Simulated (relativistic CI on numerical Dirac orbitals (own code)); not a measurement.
Calculated at this level of theory: Dirac-Coulomb-Breit CI, separate exchange-only KLI orbitals for each configuration, model QED (radiative potential, 1s self-energy scaled to tabulated hydrogen-like ionisation energies), unscaled Slater integrals (own radial code, finite nucleus).

The strongest absorption lines from the ground level of an ion, among the configurations computed and to levels below about 168 eV (vacuum wavelength in nm, gf): 8.3583 (1.2), 8.4467 (0.34), 8.4661 (0.42), 8.5941 (0.38), 8.6852 (0.11), 8.7573 (0.26), 9.1426 (0.34), 9.3319 (0.26).

Question: Which ion is it?
A. Cf XXIV
B. No XXVIII
C. Cf XXII
D. Cf XXVI

Answer: A. Cf XXIV has 75 electrons and the ground level 5s2 5p6 5d7 4F_9/2; the strongest line goes to 5s2 5p6 5d6 5f 2I°_11/2. The pattern of lines fixes the number of electrons, and along that sequence the line energies rise steadily with the charge (about as its square where n changes within one kind of shell, about linearly where n is kept but much faster in heavy ions where fine structure, which grows about as Z⁴, sets the gap, and irregularly where shells cross), which fixes Z. Configurations outside the model, such as inner-shell arrays, can give stronger lines. At this charge energies of transitions that change n are usually good to better than 1 %, and those within a shell (Δn = 0) to a few per cent. Terms inside the open d or f shell come out 10 to 20 % too wide with unscaled integrals.

LS names give the leading component of a level, which can be under half, so a name can repeat, a term be missing and a line seem to break the LS rules.

Cost: the run behind this took 2.7 s of wall time on one thread (processor not recorded).
